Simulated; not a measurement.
`C[CH](C)[Zn][OH]` + NH₃ → `C[CH](C)[Zn][NH2]` + H₂O  (ligand exchange at a Zn–O bond)

Computed with an electronic-structure code on PBE0-D4/def2-TZVP structures; ΔE is electronic, products minus reactants. CCSD(T)/CBS is the MP2 limit (def2-TZVPP, def2-QZVPP) plus CCSD(T) − MP2 in def2-TZVPP, frozen cores. This one scheme is used for every species. DFT in def2-TZVPP. Scalar relativity is left out up to krypton. Each species was taken in one conformer, which may not be the lowest.

`C[CH](C)[Zn][OH]`:

```xyz
13

C    -0.661   -0.661   -1.265
C    -0.027    0.346   -0.309
C    -1.071    0.944    0.629
Zn    1.488   -0.407    0.654
O     2.808   -1.187    1.564
H     0.053   -1.054   -1.993
H    -1.088   -1.515   -0.731
H    -1.481   -0.197   -1.828
H     0.396    1.161   -0.909
H    -0.656    1.719    1.279
H    -1.521    0.183    1.274
H    -1.890    1.400    0.058
H     3.651   -0.732    1.577
```

NH₃:

Cartesian coordinates in Å:
```
N -0.117 -0.252 -0.050
H -0.390 0.119 0.852
H 0.894 -0.300 -0.057
H -0.387 0.432 -0.746
```

`C[CH](C)[Zn][NH2]`:

Cartesian coordinates in Å:
```
C 0.919 1.113 -0.977
C 0.109 0.654 0.233
C -1.342 1.116 0.119
Zn 0.248 -1.273 0.520
N 0.300 -3.089 0.677
H 0.853 2.203 -1.100
H 1.980 0.861 -0.892
H 0.551 0.668 -1.906
H 0.543 1.121 1.126
H -1.843 0.669 -0.746
H -1.933 0.865 1.004
H -1.397 2.205 -0.011
H -0.151 -3.531 1.466
H 1.162 -3.579 0.489
```

H₂O:

Cartesian coordinates in Å:
```
O -0.031 0.382 -0.065
H 0.730 -0.179 -0.231
H -0.699 -0.203 0.296
```

| level | ΔE (kJ/mol) | difference from CCSD(T)/CBS |
| --- | --- | --- |
| LDA (SPW92) | 28.5 | -2.4 |
| r2SCAN-D4 | 34.7 | 3.8 |
| PBE0-D4 | 30.4 | -0.5 |
| r2SCANh-D4 | 33.6 | 2.7 |
| PBE | 33.9 | 3.0 |
| BHLYP | 35.3 | 4.4 |
| CAM-B3LYP | 35.2 | 4.3 |
| LC-ωPBE | 31.5 | 0.6 |
| MP2/def2-SVP | 34.1 | 3.2 |
| CCSD(T)/def2-SVP | 34.8 | 3.9 |
| HF/def2-TZVPP | 37.3 | 6.4 |
| SCS-MP2/def2-TZVPP | 32.5 | 1.6 |
| CCSD(T)/def2-TZVPP | 31.0 | 0.1 |
| SCS-MP2/def2-QZVPP | 32.7 | 1.8 |
| HF/CBS(def2) | 38.5 | 7.6 |
| MP2/CBS(def2) | 29.6 | -1.3 |
| CCSD(T)/CBS | 30.9 | 0 |

Largest T1 diagnostic among the species: 0.014.

From BLYP to BHLYP (50 % exact exchange), in def2-TZVPP and without D4, ΔE moves by −3.5 kJ/mol. In def2-TZVPP, CCSD(T) changes the Hartree–Fock value by −6.3 kJ/mol (the triples alone add −0.5 kJ/mol) and MP2 changes it by −7.5 kJ/mol.

CCSD(T)/CBS has its own doubt, a few kJ/mol, so smaller differences from it don't rank the levels.

Wall-clock times of runs on species here (3 to 14 atoms): CCSD(T)/def2-SVP single point (2 runs), 0.15 to 0.51 s each on 2 threads; PBE0-D4/def2-TZVPP single point (4 runs), 0.2 to 6 s each on 2 to 4 threads; LC-wPBE/def2-TZVPP single point (3 runs), 0.75 to 4.7 s each on 2 to 4 threads; r2SCANh-D4/def2-TZVPP single point (4 runs), 0.4 to 11 s each on 2 to 4 threads; CCSD(T)/def2-QZVPP single point (2 runs), 1.4 to 10 s each on 2 threads; PBE0-D4/def2-TZVP vibrational analysis (4 runs), 0.8 s to 5.4 min each on 2 to 4 threads. They ran on AMD EPYC 7R13 or Arm Neoverse V1 (where recorded). Some hosts were shared, so the times are rough. The program was a development build.
